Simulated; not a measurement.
`N[SiH2]S` + CH₃OH → `CO[SiH2]S` + NH₃  (ligand exchange at the Si–N bond)

Isolated molecules relaxed with PBE0-D4/def2-TZVP; ΔE leaves out vibrations. CBS: MP2 limit from def2 TZ/QZ plus the TZ coupled-cluster correction, frozen cores. This one scheme is used for every species. Functionals use def2-TZVPP. Each species was taken in one conformer, which may not be the lowest.

```tsv
level	ΔE (kJ/mol)
BHLYP	-43.0
MP2/def2-QZVPP	-44.7
SCS-MP2/def2-QZVPP	-44.8
MP2/CBS(def2)	-43.8
```

Task: What does CCSD(T)/CBS give? (An estimate is asked.)

Result: Computed: -43.5 kJ/mol. The listed levels differ from it by 0.5, -1.2, -1.3, -0.3 kJ/mol.

Largest T1 diagnostic among the species: 0.011.

Leaving LDA and LC-ωPBE aside and taking each functional with its dispersion term where it has one, the values, not all of them listed here, spread over 8.5 kJ/mol, from B97M-V to HSE06-D4.

CCSD(T)/CBS has its own doubt, a few kJ/mol and more with outer-core shells, so smaller differences from it don't rank the levels.

Wall times of runs on species here: PBE0-D4/def2-TZVP vibrational analysis (4 runs), 7.5 to 75 s each. They ran on 2 threads of AMD EPYC 7R13 or Arm Neoverse V1 (where recorded), plus one NVIDIA H100 GPU for one of the runs. Some shared hosts and GPUs; development build.
